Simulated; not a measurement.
Species: Cs4+. Configuration: [Kr] 4d8 5s2 5p5 (not the ground configuration). Calculated with a radial shooting solver on a logarithmic mesh with Libxc functionals: scalar-relativistic Kohn-Sham, LDA (Slater exchange, Perdew-Wang correlation), spin-polarised, spherical densities, point nucleus; open shells are filled with parallel spins first (spin-orbit coupling, left out, can overturn this in heavy ions).

Local quantities along the radius. ELF = 1/(1 + alpha^2) is the electron localisation function; alpha = (tau - tau_W)/tau_unif compares the Pauli kinetic energy density with that of the uniform gas (summed over spins). tau is taken from the large components.

r (bohr)    ELF    alpha
0.002409  0.999  0.02664
0.003187  0.999  0.02966
0.004183  0.999  0.03447
0.005535  0.998  0.04266
0.007324  0.997  0.05685
0.009613  0.993  0.08214
0.01272   0.982   0.1342
0.0167    0.943   0.2449
0.02209   0.795   0.5080
0.02923   0.484    1.033
0.03836   0.322    1.453
0.05076   0.450    1.105
0.06663   0.690   0.6708
0.08816   0.739   0.5944
0.1166    0.501   0.9982
0.1531    0.326    1.437
0.2026    0.592   0.8302
0.2659    0.763   0.5568
0.3518    0.504   0.9911
0.4655    0.213    1.921
0.611     0.674   0.6948
0.8085    0.691   0.6680
1.061     0.305    1.510
1.404     0.432    1.147
1.858     0.801   0.4977
2.438     0.703   0.6498
3.226     0.194    2.038
4.235     0.006    12.86
5.603     0.000    209.6

On this mesh the ELF has minima near r = 0.038, 0.15, 0.47, 1.2 bohr, which separate the shells, and maxima near 0.0010 (1.00), 0.077 (0.75), 0.27 (0.76), 0.70 (0.76), 1.9 (0.80).

Self-consistent cycle (total energy in hartree, residual of the potential): 1: -7764.653638, 1e+01; 2: -7769.784905, 6e+00; 3: -7771.645506, 3e-01; 4: -7771.644364, 2e-01; 5: -7771.646286, 5e-02; 6: -7771.647104, 4e-03; 7: -7771.647139, 7e-04; 8: -7771.647138, 1e-04; 9: -7771.647137, 1e-05; 10: -7771.647137, 5e-06; 11: -7771.647137, 1e-06; 12: -7771.647137, 2e-08; 13: -7771.647137, 1e-09.

Run time: the run behind this took 0.24 s (wall time) on one thread of Arm Neoverse V2. The host was shared, so the time is rough.
